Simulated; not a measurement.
Reactions of `N#[C][AlH][Cl]`.

Calculated with an electronic-structure code (gas phase, PBE0-D4/def2-TZVP geometries, no zero-point term in ΔE). CCSD(T)/CBS is the MP2 limit (def2-TZVPP, def2-QZVPP) plus CCSD(T) − MP2 in def2-TZVPP, frozen cores. Small cases extrapolate CCSD(T) itself. DFT in def2-TZVPP. No spin–orbit coupling; open shells (•) take unrestricted orbitals. Spin–orbit coupling would lower the free atoms: a little for Al, C, Cl. Elements past krypton have def2 core potentials. For Ge, Sn outer-core shells are correlated without core-valence functions, so the limit isn't a true one: a few kJ/mol of doubt a bond, and 10 to 20 or more in all where bonds break to atoms. Scalar relativity is left out up to krypton. Each species was taken in one conformer, which may not be the lowest. Close contacts that the SMILES don't draw, and that count in the energies: H···Al 1.99 Å in `B[NH][AlH][Cl]`; Al···F 2.02 Å in `FC[SiH2][AlH][Cl]`.

```json
{"reaction": "`N#[C][AlH][Cl]` + H₂ → `[AlH2][Cl]` + `C#N`", "CCSD/CBS(def2) (eV)": "0.47", "ωB97M-V (eV)": "0.48", "B2PLYP (eV)": "0.48", "CCSD(T)/CBS(def2) (eV)": "0.51"}
{"reaction": "`N#[C][AlH][Cl]` + `BN` → `B[NH][AlH][Cl]` + `C#N`", "CCSD/CBS(def2) (eV)": "-0.09", "ωB97M-V (eV)": "-0.08", "B2PLYP (eV)": "-0.02", "CCSD(T)/CBS(def2) (eV)": "-0.11"}
{"reaction": "`N#[C][AlH][Cl]` + `FC[SiH2][SnH2][F]` → `FC[SiH2][AlH][Cl]` + `N#[C][SnH2][F]`", "CCSD/CBS(def2) (eV)": "0.46", "ωB97M-V (eV)": "0.41", "B2PLYP (eV)": "0.47", "CCSD(T)/CBS(def2) (eV)": "0.42"}
{"reaction": "`N#[C][AlH][Cl]` → Al• + C• + Cl• + H• + N•", "CCSD/CBS(def2) (eV)": "19.51", "ωB97M-V (eV)": "20.15", "B2PLYP (eV)": "19.89", "CCSD(T)/CBS(def2) (eV)": "20.07"}
{"reaction": "`N#[C][AlH][Cl]` + `OCO[SiH2]O` → `O[SiH2][AlH][Cl]` + `N#COCO`", "CCSD/CBS(def2) (eV)": "2.91", "ωB97M-V (eV)": "2.83", "B2PLYP (eV)": "2.80", "CCSD(T)/CBS(def2) (eV)": "2.88"}
{"reaction": "`N#[C][AlH][Cl]` + `C[O][GeH2][OH]` → `N#[C][AlH2]` + `C[O][GeH]([OH])[Cl]`", "CCSD/CBS(def2) (eV)": "0.75", "ωB97M-V (eV)": "0.71", "B2PLYP (eV)": "0.73", "CCSD(T)/CBS(def2) (eV)": "0.74"}
{"reaction": "`N#[C][AlH][Cl]` + `[CH3][GeH3]` → `[CH3][GeH2][AlH][C]#N` + HCl", "CCSD/CBS(def2) (eV)": "1.43", "ωB97M-V (eV)": "1.45", "B2PLYP (eV)": "1.46", "CCSD(T)/CBS(def2) (eV)": "1.41"}
{"reaction": "`N#[C][AlH][Cl]` + `CSB(Cl)Cl` → `C[S][AlH][Cl]` + `N#CB(Cl)Cl`", "CCSD/CBS(def2) (eV)": "0.04", "ωB97M-V (eV)": "0.03", "B2PLYP (eV)": "0.01", "CCSD(T)/CBS(def2) (eV)": "0.05"}
{"reaction": "`N#[C][AlH][Cl]` + `C=C(Cl)S[SiH3]` → `N#[C][Al]([Cl])[Cl]` + `C=CS[SiH3]`", "CCSD/CBS(def2) (eV)": "-2.29", "ωB97M-V (eV)": "-2.21", "B2PLYP (eV)": "-2.26", "CCSD(T)/CBS(def2) (eV)": "-2.24"}
{"reaction": "`N#[C][AlH][Cl]` + H₂ → `N#[C][AlH2]` + HCl", "CCSD/CBS(def2) (eV)": "1.49", "ωB97M-V (eV)": "1.48", "B2PLYP (eV)": "1.48", "CCSD(T)/CBS(def2) (eV)": "1.53"}
```

Largest T1 diagnostic: 0.018, for Al•.

Extrapolated directly: `N#[C][AlH][Cl]` + H₂ → `[AlH2][Cl]` + `C#N`; `N#[C][AlH][Cl]` → Al• + C• + Cl• + H• + N•; `N#[C][AlH][Cl]` + H₂ → `N#[C][AlH2]` + HCl.

Wall times of runs on species here (2 to 11 atoms): PBE0-D4/def2-TZVPP single point (24 runs), 0.05 to 6 s each on 2 to 4 threads; CCSD(T)/def2-QZVPP single point (9 runs), 0.15 to 38 s each on 2 to 4 threads, plus one NVIDIA H100 GPU for 3 of the runs; wB97M-V/def2-TZVPP single point (24 runs), 0.15 to 19 s each on 2 to 4 threads; MP2/def2-QZVPP single point (15 runs), 5 to 33 s each on 2 to 4 threads, plus one NVIDIA H100 GPU for one of the runs; CCSD(T)/def2-TZVPP single point (24 runs), 0.1 s to 3.6 min each on 2 to 4 threads, plus one NVIDIA H100 GPU for 3 of the runs; PBE0-D4/def2-TZVP vibrational analysis (20 runs), 0.15 s to 3.6 min each on 2 to 4 threads. They ran on various AMD EPYC, Arm Neoverse and Intel Xeon processors (where recorded). Some hosts and some GPUs were shared with other jobs. The program was a development build.
